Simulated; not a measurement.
Reactions of CH₅ClFGaSi, SMILES `F[CH]([GaH2])[SiH2]Cl`.

Computed with an electronic-structure code on PBE0-D4/def2-TZVP structures; ΔE is electronic, products minus reactants. CBS: MP2 limit from def2 TZ/QZ plus the TZ coupled-cluster correction, frozen cores. This one scheme is used for every species, atoms too. Double bonds are as drawn, so ΔE can hold a change between cis and trans. Functionals use def2-TZVPP. Open shells (•) are unrestricted, without spin–orbit coupling. Spin–orbit coupling would lower the free atoms: a little for C, Cl, F, Si; clearly for Ga. def2 core potentials past Kr. Bonds to Ga, I are less sure, by a few kJ/mol each and by 10 to 20 or more in all where they break to atoms, as the def2 sets lack core-valence functions. Scalar relativity is left out up to krypton. Each species was taken in one conformer, which may not be the lowest. Close contacts that the SMILES don't draw, and that count in the energies: Cl···Al 2.53 Å in `[AlH2][SiH2][SiH2]Cl`; Ga···Cl 2.78 Å in `Cl[SiH2][CH2][GaH2]`.

```csv
reaction,MP2/CBS(def2) (kcal/mol),ωB97M-V (kcal/mol),PBE0-D4 (kcal/mol)
`F[CH]([GaH2])[SiH2]Cl` + H₂ → `F[CH]([SiH3])[GaH2]` + HCl,21.3,19.0,18.6
`F[CH]([GaH2])[SiH2]Cl` + `F[SiH2][AlH2]` → `[AlH2][SiH2][SiH2]Cl` + `F[CH](F)[GaH2]`,37.6,31.9,27.9
`F[CH]([GaH2])[SiH2]Cl` + `C/N=C(\C)[SiH3]` → `C/N=[C](\C)[GaH2]` + `FC([SiH3])[SiH2]Cl`,1.7,1.4,1.5
`F[CH]([GaH2])[SiH2]Cl` → C• + Cl• + F• + Ga• + 5 H• + Si•,738.6,727.0,722.0
`F[CH]([GaH2])[SiH2]Cl` + H–F → `F[CH](F)[GaH2]` + `[SiH3]Cl`,18.7,12.6,14.0
`F[CH]([GaH2])[SiH2]Cl` + HI → `FC(I)[SiH2]Cl` + `[GaH3]`,6.6,7.9,7.9
`F[CH]([GaH2])[SiH2]Cl` → `C[SiH2][Ga]([F])[Cl]`,-69.5,-66.0,-68.0
`F[CH]([GaH2])[SiH2]Cl` + H₂ → `Cl[SiH2][CH2][GaH2]` + H–F,-43.8,-38.7,-39.6
`F[CH]([GaH2])[SiH2]Cl` + `[SiH3][SiH2]S` → `S[SiH2][GaH2]` + `FC([SiH3])[SiH2]Cl`,-2.8,-4.1,-3.3
`F[CH]([GaH2])[SiH2]Cl` → `F[CH2][GaH][SiH2]Cl`,-3.5,-3.4,-5.7
```

Q: Give the CCSD(T)/CBS values in the same order. (Best estimate.)

A: The calculation gave: 18.9, 34.8, 1.6, 727.9, 16.2, 7.7, -67.9, -41.2, -2.9, -4.4 kcal/mol.

Largest T1 diagnostic: 0.013, for Ga•.

Wall-clock times of runs on species here (2 to 14 atoms): PBE0-D4/def2-TZVPP single point (20 runs), 0.05 to 6.5 s each on 2 to 4 threads, plus one NVIDIA H100 GPU for one of the runs; PBE0-D4/def2-TZVP vibrational analysis (15 runs), 0.15 s to 4.7 min each on 2 to 4 threads, plus one NVIDIA H100 GPU for one of the runs. They ran on various AMD EPYC and Arm Neoverse processors (where recorded). Some hosts and some GPUs were shared, so the times are rough. The program was a development build.
